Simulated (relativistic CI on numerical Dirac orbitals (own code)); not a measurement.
**Inner-shell lines of Rn⁶³⁺**

Calculated at this level of theory: Dirac-Coulomb-Breit CI, KLI orbitals optimised for each configuration, a model potential for QED, unscaled Slater integrals (own radial code, finite nucleus).

CI space (outside the closed core 1s2 2s2 3s2 3p6): 2p6.3d5, 2p5.3d6, 2p5.3d5.4s. Levels of other configurations are missing.

The table holds the strongest lines. The upper levels have an inner-shell vacancy. Auger decay, open to those above the ionisation limit, is not computed, and radiative decays to configurations outside the model are missing too. Absolute energies can be off by a few tenths of a per cent, so close lines can change order. LS names give the leading component, which can be well under half, for lower levels too. Brackets number the levels in order of energy.

| λ (Å) | Upper | Lower | A (s⁻¹) | gA (s⁻¹) |
| --- | --- | --- | --- | --- |
| 1.02772 | 2p5.3d6 2F°_7/2 [146] | 2p6.3d5 2G_7/2 [34] | 1.79e+15 | 1.43e+16 |
| 1.02733 | 2p5.3d6 2I°_13/2 [108] | 2p6.3d5 2I_13/2 [15] | 2.42e+15 | 3.39e+16 |
| 1.02711 | 2p5.3d6 2G°_7/2 [78] | 2p6.3d5 2F_7/2 [8] | 2.35e+15 | 1.88e+16 |
| 1.02704 | 2p5.3d6 4G°_11/2 [104] | 2p6.3d5 4G_11/2 [12] | 1.71e+15 | 2.05e+16 |
| 1.02688 | 2p5.3d6 2G°_9/2 [130] | 2p6.3d5 2G_9/2 [25] | 2.48e+15 | 2.48e+16 |
| 1.02688 | 2p5.3d6 4F°_9/2 [112] | 2p6.3d5 2H_9/2 [19] | 1.80e+15 | 1.80e+16 |
| 1.02687 | 2p5.3d6 2F°_5/2 [88] | 2p6.3d5 2D_3/2 [10] | 2.66e+15 | 1.60e+16 |
| 1.02679 | 2p5.3d6 2G°_9/2 [73] | 2p6.3d5 2G_9/2 [6] | 1.75e+15 | 1.75e+16 |
| 1.02643 | 2p5.3d6 2D°_5/2 [136] | 2p6.3d5 2D_5/2 [27] | 2.43e+15 | 1.46e+16 |
| 1.02623 | 2p5.3d6 2H°_11/2 [71] | 2p6.3d5 2H_11/2 [4] | 3.86e+15 | 4.63e+16 |
| 1.02617 | 2p5.3d6 2P°_3/2 [154] | 2p6.3d5 2D_5/2 [37] | 3.45e+15 | 1.38e+16 |
| 1.02609 | 2p5.3d6 2G°_9/2 [73] | 2p6.3d5 2H_11/2 [4] | 1.56e+15 | 1.56e+16 |
| 1.02605 | 2p5.3d6 2D°_5/2 [45] | 2p6.3d5 2D_5/2 [1] | 4.91e+15 | 2.95e+16 |
| 1.02604 | 2p5.3d6 2F°_5/2 [129] | 2p6.3d5 2G_7/2 [23] | 2.70e+15 | 1.62e+16 |
| 1.0258 | 2p5.3d6 2P°_3/2 [46] | 2p6.3d5 2D_5/2 [1] | 3.82e+15 | 1.53e+16 |
| 1.02557 | 2p5.3d6 2F°_7/2 [150] | 2p6.3d5 2G_9/2 [32] | 3.82e+15 | 3.05e+16 |
| 1.02555 | 2p5.3d6 2G°_9/2 [82] | 2p6.3d5 2G_9/2 [6] | 1.51e+15 | 1.51e+16 |
| 1.0255 | 2p5.3d6 2F°_5/2 [86] | 2p6.3d5 2F_7/2 [8] | 2.32e+15 | 1.39e+16 |
| 1.02541 | 2p5.3d6 2D°_5/2 [147] | 2p6.3d5 2F_7/2 [29] | 3.39e+15 | 2.03e+16 |
| 1.02533 | 2p5.3d6 2P°_3/2 [85] | 2p6.3d5 2D_5/2 [7] | 3.57e+15 | 1.43e+16 |
| 1.02532 | 2p5.3d6 2F°_7/2 [135] | 2p6.3d5 2G_9/2 [25] | 3.65e+15 | 2.92e+16 |
| 1.02526 | 2p5.3d6 2G°_9/2 [148] | 2p6.3d5 2H_11/2 [30] | 3.99e+15 | 3.99e+16 |
| 1.02511 | 2p5.3d6 2F°_7/2 [84] | 2p6.3d5 2G_9/2 [6] | 4.01e+15 | 3.20e+16 |
| 1.02505 | 2p5.3d6 2D°_5/2 [81] | 2p6.3d5 4G_7/2 [3] | 3.46e+15 | 2.08e+16 |
| 1.02492 | 2p5.3d6 2H°_11/2 [123] | 2p6.3d5 2I_13/2 [15] | 4.20e+15 | 5.04e+16 |
| 1.02488 | 2p5.3d6 2F°_7/2 [119] | 2p6.3d5 4G_9/2 [14] | 3.51e+15 | 2.80e+16 |
| 1.02485 | 2p5.3d6 2G°_9/2 [82] | 2p6.3d5 2H_11/2 [4] | 2.17e+15 | 2.17e+16 |
| 1.0245 | 2p5.3d6 2H°_9/2 [122] | 2p6.3d5 4G_11/2 [12] | 2.64e+15 | 2.64e+16 |
| 0.845656 | 2p5.3d6 2I°_13/2 [238] | 2p6.3d5 2I_13/2 [15] | 1.66e+15 | 2.32e+16 |
| 0.845318 | 2p5.3d6 2G°_9/2 [165] | 2p6.3d5 2H_11/2 [4] | 2.56e+15 | 2.56e+16 |
| 0.845119 | 2p5.3d6 2H°_11/2 [397] | 2p6.3d5 2G_9/2 [32] | 1.21e+15 | 1.45e+16 |
| 0.844598 | 2p5.3d6 2G°_7/2 [480] | 2p6.3d5 2D_5/2 [37] | 2.55e+15 | 2.04e+16 |
| 0.844564 | 2p5.3d6 2H°_11/2 [397] | 2p6.3d5 2H_11/2 [30] | 3.04e+15 | 3.64e+16 |
| 0.844528 | 2p5.3d6 2H°_11/2 [251] | 2p6.3d5 2I_13/2 [15] | 2.19e+15 | 2.62e+16 |
| 0.844151 | 2p5.3d6 2D°_5/2 [481] | 2p6.3d5 2D_5/2 [37] | 2.82e+15 | 1.69e+16 |

Cost: the run behind this took 1.3 s on one thread (processor not recorded).
